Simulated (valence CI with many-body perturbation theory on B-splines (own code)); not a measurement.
Rn LXXX in brief

Level of theory: relativistic CI+MBPT: five valence electrons over a frozen Dirac-Fock core [He], a basis of 9 s, 9 p, 8 d, 6 f, 3 g, 1 h functions for each j, with the one-electron correlation potential Σ1 (screened to all orders), the two-electron term Σ2, the three-electron term Σ3, Breit, model QED; selected single and double excitations, second order for the rest (own B-spline code, finite nucleus).

The last digits are not significant, and no measured levels were compared; by estimate large intervals hold to a few tenths of a per cent, small ones and those within an open d or f shell to about a per cent. Among the levels kept, up to 1200 cm⁻¹ of a level comes from second order outside the variational space, and about a tenth of that is noise between levels of different J, which matters for small intervals.

Levels are named by their leading jj configuration (3d3/2^4 stands for four electrons in 3d with j = 3/2), which in mixed levels can hold well under half, so a name can repeat and another be missing.

Rates and lifetimes use the calculated energies. Strong lines usually hold to 10 to 20 %, long lifetimes can be off by a factor of two.

(1) What is the ground level?

(2) What are the static dipole polarisabilities of the lowest levels?

(3) Name the longest-lived excited levels whose lifetime is computed, and their main decay.

(4) Where does the other parity begin?

(5) Among levels below 1210.1 Ry, which E1 lines absorb most strongly from the ground level?

(6) What is the ionisation energy?

(7) How well does LS coupling describe the low levels?

Answers

(1) (2s^2 2p1/2^2 2p3/2) J=3/2, composition 49 % 2s2 2p3 2P° + 28 % 2s2 2p3 2D° + 23 % 2s2 2p3 4S°, g = 1.293.

(2) (2s^2 2p1/2^2 2p3/2) J=3/2 2.76e-05 (tensor 4.9e-06) bohr³, of which the core gives 1.04e-07.

(3) (2s^2 2p1/2 2p3/2^2) J=5/2 at 209.9 Ry lives 27.9 ps, mostly by M1 to (2s^2 2p1/2^2 2p3/2) J=3/2; (2s^2 2p1/2 2p3/2^2) J=1/2 at 214.9 Ry lives 9.14 ps, mostly by M1 to (2s^2 2p1/2^2 2p3/2) J=3/2; (2s^2 2p1/2 2p3/2^2) J=3/2 at 208.2 Ry lives 4.92 ps, mostly by M1 to (2s^2 2p1/2^2 2p3/2) J=3/2.

(4) At (2s 2p1/2^2 2p3/2^2) J=5/2, 240.9 Ry.

(5) to (2s^2 2p1/2^2 3d5/2) J=5/2 at 0.09410 nm, f = 0.547; to (2s^2 2p1/2 2p3/2 3d3/2) J=5/2 at 0.07819 nm, f = 0.486; to (2s^2 2p1/2 2p3/2 3d3/2) J=3/2 at 0.07816 nm, f = 0.290.

(6) 22997 eV; NIST lists 22990 ± 140 eV (theoretical).

(7) Among the lowest 20 levels the leading LS term, summed over configurations, holds 64 % on average. For single configurations the figures are 63 % in LS and 100 % in jj coupling. Terms mix most in the J = 3/2 level at 944.6 Ry, where the leading one holds 36 %.

Timing: the calculation behind this took 2.5 min of wall time on one thread of Arm Neoverse V2. The host was shared, so the time is rough.
